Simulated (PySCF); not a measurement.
Ground-state electric properties of a mixed set of molecules.

All values: PBE0/def2-SVPD (PySCF) at GFN2-xTB geometries, gas phase, one conformer each. Core orbitals are frozen in the response; Δα² is half the sum of the squared differences of the principal polarisabilities.

(1) Rank by polarisability anisotropy Δα, highest first.
A. `[CH3:1][Si@H:2]([PH2:3])[O:4][SiH3:5]` with C1–Si2–P3–H 164° and 71°, C1–Si2–O4–Si5 63°
B. `[CH3:1][CH2:2][C:3]([CH3:4])([F:5])[F:6]` with C1–C2–C3–C4 58° (CH3CH2CF2CH3)
C. `c1(Cl)c2c(snn2)ccc1`
D. `[CH3:1][SiH2:2][n:3]1[cH:4][n:5][cH:6][c:7]1[F:8]` with C1–Si2–N3–C4 124°
E. `[CH3:1][CH:2]([CH3:3])[O:4][C:5](=[O:6])[SiH2:7][Cl:8]` with C1–C2–O4–C5 -155°, C2–O4–C5–O6 1°, O4–C5–Si7–Cl8 59°

(2) Rank by mean static polarisability, lowest first.
A. `Clc1cccc2snnc12`
B. `C[C@@H](F)[C@@H](C)F`
C. `CC(C)OC(=O)[SiH2]Cl`
D. `C[SiH2]n1cncc1F`

(3) Rank by HOMO–LUMO gap, highest first.
A. `[C@@H](C)([C@@H](C)F)F`
B. `FC(C)(CC)F`
C. `CC(C)OC(=O)[SiH2]Cl`
D. `C[Si@H](P)O[SiH3]`
E. `ClC1=C2N=NSC2=CC=C1`

Results:

(1) C (11.55 Å³), D (4.59 Å³), E (3.05 Å³), A (2.47 Å³), B (0.97 Å³).

(2) B (7.67 Å³), D (12.28 Å³), C (13.98 Å³), A (16.82 Å³).

(3) B (9.91 eV), A (9.78 eV), D (7.23 eV), C (6.75 eV), E (5.16 eV).

All values together:

```json
{"SMILES": "C[SiH2]n1cncc1F", "formula": "C4H7FN2Si", "μ (D)": "3.70", "HOMO (eV)": "-6.68", "LUMO (eV)": "0.13", "α (Å³)": "12.28", "Δα (Å³)": "4.59", "electrons": "68", "α per electron (Å³)": "0.181"}
{"SMILES": "CC(CF)CF", "formula": "C4H8F2", "μ (D)": "2.02", "HOMO (eV)": "-9.20", "LUMO (eV)": "0.64", "α (Å³)": "7.64", "Δα (Å³)": "0.86", "electrons": "50", "α per electron (Å³)": "0.153"}
{"SMILES": "CCC(C)(F)F", "formula": "C4H8F2", "μ (D)": "2.52", "HOMO (eV)": "-9.28", "LUMO (eV)": "0.63", "α (Å³)": "7.63", "Δα (Å³)": "0.97", "electrons": "50", "α per electron (Å³)": "0.153"}
{"SMILES": "CC(C)OC(=O)[SiH2]Cl", "formula": "C4H9ClO2Si", "μ (D)": "1.91", "HOMO (eV)": "-7.79", "LUMO (eV)": "-1.04", "α (Å³)": "13.98", "Δα (Å³)": "3.05", "electrons": "80", "α per electron (Å³)": "0.175"}
{"SMILES": "C[C@@H](F)[C@@H](C)F", "formula": "C4H8F2", "μ (D)": "3.13", "HOMO (eV)": "-9.12", "LUMO (eV)": "0.66", "α (Å³)": "7.67", "Δα (Å³)": "1.10", "electrons": "50", "α per electron (Å³)": "0.153"}
{"SMILES": "C[Si@H](P)O[SiH3]", "formula": "CH9OPSi2", "μ (D)": "0.73", "HOMO (eV)": "-7.31", "LUMO (eV)": "-0.09", "α (Å³)": "13.93", "Δα (Å³)": "2.47", "electrons": "66", "α per electron (Å³)": "0.211"}
{"SMILES": "Clc1cccc2snnc12", "formula": "C6H3ClN2S", "μ (D)": "4.39", "HOMO (eV)": "-7.34", "LUMO (eV)": "-2.18", "α (Å³)": "16.82", "Δα (Å³)": "11.55", "electrons": "86", "α per electron (Å³)": "0.196"}
```

Conformers: `[CH3:1][SiH2:2][n:3]1[cH:4][n:5][cH:6][c:7]1[F:8]` with C1–Si2–N3–C4 124°; `[CH3:1][CH:2]([CH2:3][F:4])[CH2:5][F:6]` with C1–C2–C3–F4 -57°, C1–C2–C5–F6 -170°; `[CH3:1][CH2:2][C:3]([CH3:4])([F:5])[F:6]` with C1–C2–C3–C4 58°; `[CH3:1][CH:2]([CH3:3])[O:4][C:5](=[O:6])[SiH2:7][Cl:8]` with C1–C2–O4–C5 -155°, C2–O4–C5–O6 1°, O4–C5–Si7–Cl8 59°; `[CH3:1][C@@H:2]([F:3])[C@@H:4]([CH3:5])[F:6]` with C1–C2–C4–C5 49°; `[CH3:1][Si@H:2]([PH2:3])[O:4][SiH3:5]` with C1–Si2–P3–H 164° and 71°, C1–Si2–O4–Si5 63°.

Question: How closely does the mean polarisability follow the number of electrons in this set?

Answer: The correlation coefficient is 0.96; α per electron runs from 0.153 to 0.211 Å³.

Timing: 7 timed runs behind this (TDDFT PBE0/def2-SVPD; inputs of 13 to 17 atoms) took 21 s to 2.5 min of wall time each (median 55 s), on one thread of various Arm Neoverse and Intel Xeon processors (where recorded). Some hosts were shared with other jobs, which can slow a run.
